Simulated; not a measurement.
Reactions of Cl₂FH₃OSSi₂, SMILES `O[SiH2]S[Si](F)(Cl)Cl`.

Calculated with an electronic-structure code (gas phase, PBE0-D4/def2-TZVP geometries, no zero-point term in ΔE). CCSD(T)/CBS is the MP2 limit (def2-TZVPP, def2-QZVPP) plus CCSD(T) − MP2 in def2-TZVPP, frozen cores. This one scheme is used for every species, atoms too. Functionals use def2-TZVPP. B3LYP here is the variant with VWN-RPA as its local correlation; programs differ in this. No spin–orbit coupling; open shells (•) take unrestricted orbitals. Spin–orbit coupling would lower the free atoms: a little for Cl, F, O, S, Si. def2 core potentials past Kr. Bonds to I are less sure, by a few kJ/mol each and by 10 to 20 or more in all where they break to atoms, as the def2 sets lack core-valence functions. One conformer a species, not always the lowest.

```
                                                                       reaction  MP2/CBS(def2) (kcal/mol)  HF/CBS(def2) (kcal/mol)  ωB97M-V (kcal/mol)  B3LYP-D4 (kcal/mol)  CCSD(T)/CBS(def2) (kcal/mol)
                 `O[SiH2]S[Si](F)(Cl)Cl` + HCl → `F[Si](Cl)(Cl)S[SiH2]Cl` + H₂O                      -0.3                      3.5                 1.6                  1.7                           0.8
                     `O[SiH2]S[Si](F)(Cl)Cl` → `F[Si]([S])(Cl)Cl`• + `O[SiH2]`•                     104.3                     68.9                99.4                 92.9                          99.2
                  `O[SiH2]S[Si](F)(Cl)Cl` → 2 Cl• + F• + 3 H• + O• + S• + 2 Si•                     902.5                    629.2               872.3                854.5                         870.6
                   `O[SiH2]S[Si](F)(Cl)Cl` + HI → `F[Si](Cl)(Cl)I` + `O[SiH2]S`                      -2.9                     -3.5                -0.7                 -0.7                          -1.9
                          `O[SiH2]S[Si](F)(Cl)Cl` → `O[SiH]` + `F[Si](S)(Cl)Cl`                      68.2                     58.9                61.3                 61.3                          62.9
`O[SiH2]S[Si](F)(Cl)Cl` + `CN[SiH2]F` → `CN([SiH2]O)[SiH2]F` + `F[Si](S)(Cl)Cl`                       2.0                     -0.1                 1.6                  1.9                           1.2
                     `O[SiH2]S[Si](F)(Cl)Cl` + H₂ → `O[SiH2]S[SiH](Cl)Cl` + H–F                      28.6                     28.7                29.5                 29.4                          27.9
```

Largest T1 diagnostic: 0.016, for `O[SiH]`.

Wall times of runs on species here (2 to 14 atoms): CCSD(T)/def2-QZVPP single point (8 runs), 0.15 to 27 s each on 2 to 4 threads, plus one NVIDIA H100 GPU for 2 of the runs; B97M-V/def2-TZVPP single point (13 runs), 0.15 to 43 s each on 2 to 4 threads, plus one NVIDIA H100 GPU for one of the runs; CCSD(T)/def2-TZVPP single point (16 runs), 0.1 s to 4.3 min each on 2 to 4 threads, plus one NVIDIA H100 GPU for 6 of the runs; PBE0-D4/def2-TZVP relaxation (16 runs), 0.15 s to 1.9 min each on 2 to 4 threads, plus one NVIDIA H100 GPU for 4 of the runs. They ran on various AMD EPYC, Arm Neoverse and Intel Xeon processors (where recorded). Some hosts and some GPUs were shared, so the times are rough. The program was a development build.
